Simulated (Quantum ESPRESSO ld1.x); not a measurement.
Ionisation ladder of fermium, from Fm88+ to Fm99+. Each ion is in the ground configuration listed by NIST, and IE = E(next ion) - E(this ion), with E = 0 for the bare nucleus. Method: Dirac Kohn-Sham, PBEsol, spin-unpolarised, spherical densities, point nucleus; open shells are shared between the two j in proportion to 2j + 1; computed with ld1.x of Quantum ESPRESSO 7.5.

species  configuration  E (hartree)  IE, Delta-SCF (eV)  -e(HOMO) (eV)   HOMO  <r> HOMO (bohr)  IE, NIST (eV)    kind  error (eV)
Fm88+         [Ne] 3s2    -23307.65             14921.0        14827.9  3s1/2            0.120          14800  theory      +121.0
Fm89+         [Ne] 3s1    -22759.31             15105.0        15013.4  3s1/2            0.120          15000  theory      +105.0
Fm90+             [Ne]    -22204.21               32450          30180  2p3/2           0.0499          30300  theory     +2150.4
Fm91+     [He] 2s2 2p5    -21011.68               32963          30671  2p3/2           0.0496          30800  theory     +2163.0
Fm92+     [He] 2s2 2p4    -19800.31               33477          31163  2p3/2           0.0494          31300  theory     +2177.5
Fm93+     [He] 2s2 2p3    -18570.04               33993          31657  2p3/2           0.0491          31800  theory     +2193.0
Fm94+     [He] 2s2 2p2    -17320.82               34509          32151  2p3/2           0.0489          38400  theory     -3891.2
Fm95+     [He] 2s2 2p1    -16052.64               35023          32644  2p3/2           0.0487          39100  theory     -4077.0
Fm96+         [He] 2s2    -14765.57               40201          39965  2s1/2           0.0477          40000  theory      +201.3
Fm97+         [He] 2s1    -13288.20               40658          40434  2s1/2           0.0475          40482  theory      +176.0
Fm98+             [He]    -11794.04              159544         158556  1s1/2           0.0119         158171  theory     +1373.0
Fm99+              1s1     -5930.91              161388         160516  1s1/2           0.0119         160808  theory      +580.2

Reference values: NIST Atomic Spectra Database (exp. = measured, semi-emp. = semi-empirical, theory = theoretical value adopted there). The ionisation energy per charge of the ion left behind rises most, in proportion, at Fm98+ ([He]), from 414.88 to 1611.6 eV. Spin polarisation and multiplet splitting are left out, so open shells lie too high by an amount that depends on their filling. Sharing an open shell by 2j + 1 raises it above the true ground level by a part of the spin-orbit splitting, which enters the differences from NIST. Nuclear size, the Breit interaction and QED, all absent here, shift the 1s and 2s values of heavy ions.

Beside tabulated values, note that spin-unpolarised runs miss the spin-polarisation part of the exchange energy of open shells.

Cost: 12 timed runs behind this needed 0.51 to 0.63 s of wall time each (median 0.56 s), on one thread (processor not recorded).
